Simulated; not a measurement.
`SS[SiH2]Cl` + `NC[SiH3]` → `[SiH3]CN[SiH2]Cl` + `SS`  (ligand exchange at the Si–S bond)

Computed with an electronic-structure code on PBE0-D4/def2-TZVP structures; ΔE is electronic, products minus reactants. CCSD(T)/CBS adds triple-zeta CCSD(T) − MP2 to the extrapolated MP2 energy (def2 sets, frozen cores). This one scheme is used for every species. Functionals use def2-TZVPP. B3LYP here is the variant with VWN-RPA as its local correlation; programs differ in this. Each species was taken in one conformer, which may not be the lowest.

**Question.** Is it downhill or uphill in electronic energy at CCSD(T)/CBS, and by how much? (Best estimate.)

**Answer.** Computed: Downhill: ΔE = -3.7 kJ/mol.

**Question.** What do these levels give: B3LYP-D4, r2SCAN, HF/def2-TZVPP, SCS-MP2/def2-TZVPP, CCSD(T)/def2-TZVPP, MP2/def2-QZVPP? (An estimate is asked.)

**Answer.** The calculation gave: B3LYP-D4 -6.2, r2SCAN -1.6, HF/def2-TZVPP -15.5, SCS-MP2/def2-TZVPP -7.7, CCSD(T)/def2-TZVPP -7.1, MP2/def2-QZVPP -2.6 kJ/mol.

Largest T1 diagnostic among the species: 0.011.

In def2-TZVPP, CCSD(T) changes the Hartree–Fock value by +8.4 kJ/mol (the triples alone add +2.5 kJ/mol) and MP2 changes it by +11.5 kJ/mol.

Wall times of runs on species here (4 to 13 atoms): PBE0-D4/def2-TZVPP single point (4 runs), 0.65 to 5.5 s each on 2 to 4 threads; PBE0-D4/def2-TZVP vibrational analysis (3 runs), 11 to 81 s each on 2 threads. They ran on various Arm Neoverse and Intel Xeon processors. The hosts were shared, so the times are rough. The program was a development build.
